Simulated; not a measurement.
CH6AlFSi can be A, `F[CH2][AlH][SiH3]`, or B, `F[SiH2][CH2][AlH2]`.

Computed with an electronic-structure code on PBE0-D4/def2-TZVP structures; ΔE is electronic, products minus reactants. CCSD(T)/CBS adds triple-zeta CCSD(T) − MP2 to the extrapolated MP2 energy (def2 sets, frozen cores). Functionals use def2-TZVPP. B3LYP here is the variant with VWN-RPA as its local correlation; programs differ in this. One conformer a species, not always the lowest.

A:

```xyz
10

F    -0.6154   -1.7986    1.1550
C     0.6757   -1.6546    0.6330
Al    0.8767    0.0639   -0.3368
Si   -1.0482    1.5800   -0.4647
H     1.3842   -1.7418    1.4677
H     0.8709   -2.5190   -0.0160
H     2.3003    0.3595   -0.9846
H    -0.7493    2.8306   -1.2175
H    -2.1970    0.9096   -1.1383
H    -1.4979    1.9704    0.9021
```

B:

```xyz
10

F     1.8573    1.9236   -0.8288
Si    1.2364    0.4636   -0.5900
C    -0.4103    0.5637    0.2270
Al   -1.3116   -1.1295    0.5989
H     1.1336   -0.1826   -1.9238
H     2.2074   -0.2831    0.2509
H    -0.2811    1.0931    1.1789
H    -1.0678    1.1598   -0.4181
H    -1.0886   -1.8473    1.9953
H    -2.2753   -1.7614   -0.4903
```

Task: Which is lower in electronic energy at CCSD(T)/CBS, and by how much? (Estimate.)

Result: The calculation gave: B, by 63.4 kcal/mol.

Task: Give E(B) − E(A) in kcal/mol with MP2/def2-TZVPP, CCSD(T)/def2-SVP, CCSD/def2-TZVPP, HF/def2-TZVPP, B3LYP-D4, BLYP-D4, B3LYP. (Estimate.)

Result: Computed: MP2/def2-TZVPP -67.5, CCSD(T)/def2-SVP -57.0, CCSD/def2-TZVPP -62.6, HF/def2-TZVPP -63.6, B3LYP-D4 -59.7, BLYP-D4 -57.4, B3LYP -59.0. None reverses the order clearly.

Task: Does the order hold for the free energy at 298.15 K (harmonic terms from PBE0-D4)? (An estimate is asked.)

Result: Computed: Yes: G(B) − G(A) = -62.7 kcal/mol, for one conformer each. Modes under 60 cm⁻¹, often nearly free rotors, make the harmonic entropy too high.

Largest T1 diagnostic: 0.012.

At CCSD(T), def2-SVP lies +6.5 kcal/mol from the extrapolated value and def2-TZVPP +1.1 kcal/mol. The D4 term adds −0.7 kcal/mol with B3LYP and −0.3 kcal/mol with PBE0; it sums over pairs of atoms, weighted by their polarisabilities, and B3LYP, whose exchange is more repulsive, gets the larger term.

Wall-clock times of runs on species here (10 atoms): BLYP-D4/def2-TZVPP single point (2 runs), 2.7 to 3.2 s each; CCSD(T)/def2-SVP single point (2 runs), 3.6 s each; PBE0-D4/def2-TZVPP single point (2 runs), 4.1 to 4.3 s each; PBE0-D4/def2-TZVP relaxation (2 runs), 36 to 46 s each; CCSD(T)/def2-TZVPP single point (2 runs), 1.9 to 2 min each; PBE0-D4/def2-TZVP vibrational analysis (2 runs), 2.8 to 2.9 min each. They ran on 2 threads of Arm Neoverse V1. The hosts were shared with other jobs. The program was a development build.
